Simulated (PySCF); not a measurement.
# From a computed spectrum to the compound

A species of 3 atoms with charge 3 has these harmonic modes (PBE0, small Gaussian bases with core potentials, PySCF 2.14.0):

```json
{"cm⁻¹": "255", "km/mol": "20.2", "symmetry": "σ+"}
{"cm⁻¹": "282", "km/mol": "7.6", "symmetry": "π"}
{"cm⁻¹": "282", "km/mol": "7.6", "symmetry": "π"}
{"cm⁻¹": "2414", "km/mol": "0.8", "symmetry": "σ+"}
```

(1) Which species is it, and in which structure?

Answers

(1) [Tl(CO)]3+ (singlet):
```xyz
3

Tl    0.0000    0.0000   -0.3517
C     0.0000    0.0000    1.9409
O     0.0000    0.0000    3.0505
```
Ideal gas at 298.15 K and 1 bar: S = 270.6 J/(mol K), Cp = 50.7 J/(mol K), H − H(0 K) = 12.3 kJ/mol (rigid rotor, harmonic modes, spin degeneracy alone). 
 Other answers can fit too; this one was computed.
